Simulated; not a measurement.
Isolated molecules relaxed with PBE0-D4/def2-TZVP; ΔE leaves out vibrations. CCSD(T)/CBS adds triple-zeta CCSD(T) − MP2 to the extrapolated MP2 energy (def2 sets, frozen cores). DFT in def2-TZVPP. One conformer a species, not always the lowest.

`FC(F)CC(F)(F)C(F)(F)F` + `C=CCO` → `C=CCOC(F)(F)F` + `FC(F)CC(F)F`  (substitution at a C–C bond)

| level | ΔE (kcal/mol) |
| --- | --- |
| PBE-D4 | -6.9 |
| MP2/def2-TZVPP | -7.3 |

Question: What does CCSD(T)/CBS give? (Estimate.)

Answer: The calculation gave: -6.9 kcal/mol. The listed levels differ from it by 0.0, -0.4 kcal/mol.

Largest T1 diagnostic among the species: 0.012.

The D4 term adds +0.9 kcal/mol with B3LYP and +0.5 kcal/mol with PBE0; it sums over pairs of atoms, weighted by their polarisabilities, and B3LYP, whose exchange is more repulsive, gets the larger term. In def2-TZVPP, CCSD(T) changes the Hartree–Fock value by +4.4 kcal/mol (the triples alone add +0.4 kcal/mol) and MP2 changes it by +4.4 kcal/mol.

B3LYP here is the variant with VWN-RPA as its local correlation; programs differ in this.

CCSD(T)/CBS has its own doubt, a few kJ/mol and more with outer-core shells, so smaller differences from it don't rank the levels.

Wall times of runs on species here: PBE0-D4/def2-TZVP vibrational analysis (3 runs), 60 s to 1.8 min each. They ran on 4 threads of various AMD EPYC and Arm Neoverse processors, plus one NVIDIA H100 GPU for one of the runs. Shared hosts and GPUs; development build.
